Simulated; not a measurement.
Starting geometry of a relaxation: Cl2Cu2, start arrangement: zigzag chain, atoms in the order Cu-Cl-Cu-Cl.

```xyz
4

Cu    -0.5826     0.0000    -3.0411
Cl     0.5826     0.0000    -1.0137
Cu    -0.5826     0.0000     1.0137
Cl     0.5826     0.0000     3.0411
```
Charge 0, spin multiplicity 1.

**Question.** What does the optimisation end at, by PBE0-D3(BJ)/def2-TZVP, restricted?

**Answer.** After 19 energy evaluations the energy has fallen by 181.1 kJ/mol and the atoms rearrange to a network that is planar, 4 bonds (2 Cl with 2 neighbours, 2 Cu with 2 neighbours). Against the start: Newly counted as bonds: Cu1–Cl4 (6.19 → 2.26 Å). The end point (D2h): minimum.

Final geometry:
Bond lengths (Å): Cu1–Cl2 2.259, Cu1–Cl4 2.259, Cl2–Cu3 2.259, Cu3–Cl4 2.259; angles (°): Cl2–Cu1–Cl4 115.3, Cu1–Cl2–Cu3 64.7, Cl2–Cu3–Cl4 115.3, Cu1–Cl4–Cu3 64.7.

Bonds are judged by distance (1.2 times the sum of covalent radii, 1.32 for bridging hydrogen, 1.5 where pieces are held stiffly; atoms across a flat four-ring of two O, N, S or halogen bridges, and doubly bridged s-block atoms, are not joined).
